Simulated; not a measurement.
Results of a calculation; reference values are marked as such.
Task: All-electron atom: Fl I in [Rn] 5f14 6d10 7s2 7p1.5 7d0.5 (fractional occupations, a model configuration). Level of theory: scalar-relativistic Kohn-Sham, LDA (Slater exchange, Perdew-Wang correlation), spin-polarised, spherical densities, finite nucleus; open shells are filled with parallel spins first (spin-orbit coupling, left out, can overturn this in heavy ions); Fermi nuclear charge, rms radius 6.1 fm (estimated from 0.836 A^(1/3) + 0.57 fm) (a radial shooting solver on a logarithmic mesh with Libxc functionals). Some entries of the table are withheld. Estimate them.

orbital,occ.,eigenvalue (hartree),r(max) (bohr)
1s up,1,-7411.732,0.005014
1s down,1,-7411.732,0.005014
2s up,1,-1522.664,0.03310
2s down,1,-1522.663,0.03310
2p up,3,-1129.271,0.03108
2p down,3,-1129.271,0.03108
3s up,1,-410.0118,0.09621
3s down,1,-410.0116,0.09621
3p up,3,-305.3565,0.1055
3p down,3,-305.3563,0.1055
3d up,5,-244.1106,0.08758
3d down,5,-244.1104,0.08758
4s up,1,-118.2529,0.2134
4s down,1,-118.2527,0.2134
4p up,3,-84.41756,0.2407
4p down,3,-84.41728,0.2407
4d up,5,-61.15233,0.2437
4d down,5,-61.15205,0.2437
4f up,7,-39.86609,0.2048
4f down,7,-39.86583,0.2048
5s up,1,-31.35311,0.4241
5s down,1,-31.35266,0.4241
5p up,3,-20.00218,0.4888
5p down,3,-20.00171,0.4888
5d up,5,-11.46394,0.5371
5d down,5,-11.46334,0.5371
6s up,1,-6.06316,0.8342
6s down,1,-6.06199,0.8342
5f up,7,-3.69933,0.5885
5f down,7,-3.69854,0.5885
6p up,3,-2.93727,1.015
6p down,3,-2.93591,1.015
6d up,5,-0.71657,1.295
6d down,5,-0.71003,1.293
7s up,1,-0.65930,1.886
7s down,1,-0.64087,1.876
7p up,1.5,-0.19718,(1)
7p down,0,-0.16750,(2)
7d up,0.5,-0.01728,10.16
7d down,0,-0.01089,12.85

Result: 
(1) 7p up r(max) (bohr): 2.774
(2) 7p down r(max) (bohr): 2.747

The run behind this needed 0.45 s (wall time) on one thread (processor not recorded).
